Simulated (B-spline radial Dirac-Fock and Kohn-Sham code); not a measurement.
The computed values come from an atomic code on a B-spline grid: Dirac-Fock ΔSCF + Breit + QED. Correlation energy is missing from these numbers.

**Question.** An atom or ion in its tabulated ground configuration has these computed binding energies (the last is its least bound level). Which is it?

```
level  binding energy (eV)
    K             104086.6
   L3              15620.1
   M1               5003.2
   M2               4664.0
   M4               3424.5
   N7                450.8
 O4,5                230.5
```

**Answer.** Ra¹¹⁺: Z = 88 with 77 electrons, [Xe] 4f14 5d9. The hydrogen-like estimate √(E/Ry) = 87.5 for the K level lies 0.5 below Z (screening lowers it, relativity raises it); the outermost level, at 230.5 eV, fixes the charge.

**Question.** Identify the element and charge state from the binding energies below (tabulated ground configuration; the least bound level is included).

| level | binding energy (eV) |
| --- | --- |
| 1s | 62753.1 |
| 2p3/2 | 10370.2 |
| 3p1/2 | 3557.8 |
| 3d5/2 | 2908.2 |
| 4s | 1686.9 |
| 4p1/2 | 1584.7 |
| 4p3/2 | 1515.9 |

**Answer.** Yb³⁴⁺: Z = 70 with 36 electrons, [Ar] 3d10 4s2 4p6. The hydrogen-like estimate √(E/Ry) = 67.9 for the K level lies 2.1 below Z (screening lowers it, relativity raises it); the outermost level, at 1515.9 eV, fixes the charge.

**Question.** An atom or ion in its tabulated ground configuration has these computed binding energies (the last is its least bound level). Which is it?

```
level  binding energy (eV)
   1s              59107.1
   2s              12757.6
2p1/2              12308.3
   3s               4972.9
   3p               4652.5
```

**Answer.** Ho⁵⁰⁺: Z = 67 with 17 electrons, [Ne] 3s2 3p5. The hydrogen-like estimate √(E/Ry) = 65.9 for the K level lies 1.1 below Z (screening lowers it, relativity raises it); the outermost level, at 4652.5 eV, fixes the charge.

**Question.** An atom or ion in its tabulated ground configuration has these computed binding energies (the last is its least bound level). Which is it?

```csv
level,binding energy (eV)
1s,43833.7
2s,7398.7
2p3/2,6475.2
4p1/2,510.2
4p3/2,486.1
4d5/2,366.0
5s,241.0
```

**Answer.** Nd¹³⁺: Z = 60 with 47 electrons, [Kr] 4d10 5s1. The hydrogen-like estimate √(E/Ry) = 56.8 for the K level lies 3.2 below Z (screening lowers it, relativity raises it); the outermost level, at 241.0 eV, fixes the charge.

**Question.** Identify the element and charge state from the binding energies below (tabulated ground configuration; the least bound level is included).

```
level  binding energy (eV)
    K              71848.4
   L1              14381.8
   L3              12485.3
   M2               4736.7
   M3               4428.6
   M4               4042.3
   N1               2413.0
```

**Answer.** W⁴⁵⁺: Z = 74 with 29 electrons, [Ar] 3d10 4s1. The hydrogen-like estimate √(E/Ry) = 72.7 for the K level lies 1.3 below Z (screening lowers it, relativity raises it); the outermost level, at 2413.0 eV, fixes the charge.
